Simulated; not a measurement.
Co I, configuration [Ar] 3d7 4s2. All-electron calculation, scalar-relativistic Kohn-Sham, MS2 meta-GGA, spin-polarised, spherical densities, finite nucleus; open shells are filled with parallel spins first; meta-GGA in the generalised Kohn-Sham scheme; Fermi nuclear charge, rms radius 3.7875 fm. Program: a radial shooting solver on a logarithmic mesh with Libxc functionals.

Unscreened Slater integrals over Kohn-Sham orbitals (cm^-1). They are taken over the spin-up orbitals.

\begin{tabular}{lr}
integral & value \\ \hline
F0(4s,4s) & 70144 \\
F0(4s,3d) & 89565 \\
G2(4s,3d) & 10517 \\
F0(4s,3p) & 91606 \\
G1(4s,3p) & 4524.0 \\
F0(3d,3d) & 197380 \\
F2(3d,3d) & 89444 \\
F4(3d,3d) & 55313 \\
F0(3d,3p) & 217740 \\
F2(3d,3p) & 101580 \\
G1(3d,3p) & 125620 \\
G3(3d,3p) & 75880 \\
F0(3p,3p) & 244070 \\
F2(3p,3p) & 122300 \\
\end{tabular}

Derived for the open shells (J is the average intra-shell exchange parameter used in DFT+U). 3d: Racah B = F2/49 - 5 F4/441 = 1198 cm^-1, C = 35 F4/441 = 4390 cm^-1, C/B = 3.66, F4/F2 = 0.618, J = (F2 + F4)/14 = 10340 cm^-1.

The calculation behind this took 0.19 s on one thread of Arm Neoverse N1. The host was shared, so the time is rough.
